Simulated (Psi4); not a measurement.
germanium monotelluride (GeTe), singlet, at a GFN2-xTB geometry (core potentials on Te). Base run: B3LYP/def2-SVP (Psi4).

Psi4 was given this input:
```
memory 2 GB

molecule {
0 1
Ge   -0.00000000   -0.00000000   -1.45814979
Te    0.00000000    0.00000000    0.89732295
}

set {
  basis def2-svp
}

energy('b3lyp')
print_variables()
```

Each row names what was changed in the base input (with any setting that the change needs).

| change | ΔE vs base (kcal/mol) | <S^2> | SCF cycles | dipole (D) |
|---|---|---|---|---|
| base | 0.000 | 0.000 | 9 | 1.16 |
| charge = 1; multiplicity = 4 | 269.1 | 3.754 | 11 | - |
| charge = 1; multiplicity = 2 | 210.8 | 0.753 | 11 | - |
| charge = 0; multiplicity = 5 | 115.3 | 6.003 | 10 | 1.46 |
| reference = unrestricted | 0.000 | 0.000 | 9 | 1.16 |
| charge = 0; multiplicity = 3 | 64.0 | 2.006 | 13 | 0.82 |
| charge = 2; multiplicity = 1 | 594.3 | 0.000 | 10 | - |
| charge = -1; multiplicity = 2 | -12.84 | 0.753 | 11 | - |

Open shells are given as the SCF converged; they aren't shown to be the lowest states, and a large step between rows can be another state.

All states are at the same geometry, so the differences are vertical. Another spin state of an ion may lie lower. Anions depend strongly on diffuse functions, and one that lies above the neutral species isn't bound at this level. A row whose <S^2> is well above S(S+1) is a mixture of spin states.
